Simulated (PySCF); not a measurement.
The group X on SiH2Cl-X is varied. All species are isolated molecules in the gas phase. One relaxed conformer stands for each flexible species; it need not be the lowest. Strings in code marks are SMILES.

The four lowest singlet excitations (Tamm–Dancoff). These are PySCF 2.14.0 with PBE0-D4/def2-TZVP values and carry that method's errors. Excitations are Tamm–Dancoff values on a coarser integration grid. The basis has no diffuse functions, so Rydberg states are missing or too high.

```json
[
 {"state": "S1", "energy (eV)": "5.68", "wavelength (nm)": "218", "oscillator strength": "0.007"},
 {"state": "S2", "energy (eV)": "6.52", "wavelength (nm)": "190", "oscillator strength": "0.018"},
 {"state": "S3", "energy (eV)": "6.68", "wavelength (nm)": "186", "oscillator strength": "0.029"},
 {"state": "S4", "energy (eV)": "7.33", "wavelength (nm)": "169", "oscillator strength": "0.031"}
]
```

Question: Say which member gives these states.
A. `CN(C)[SiH2]Cl` (C–N–Si–Cl torsion 79°)
B. `CO[SiH2]Cl` (C–O–Si–Cl torsion 180°)
C. `CC(=O)[SiH2]Cl` (O–C–Si–Cl torsion 180°)
D. `CS[SiH2]Cl` (C–S–Si–Cl torsion 64°)

Answer: D, `CS[SiH2]Cl` (C–S–Si–Cl torsion 64°)
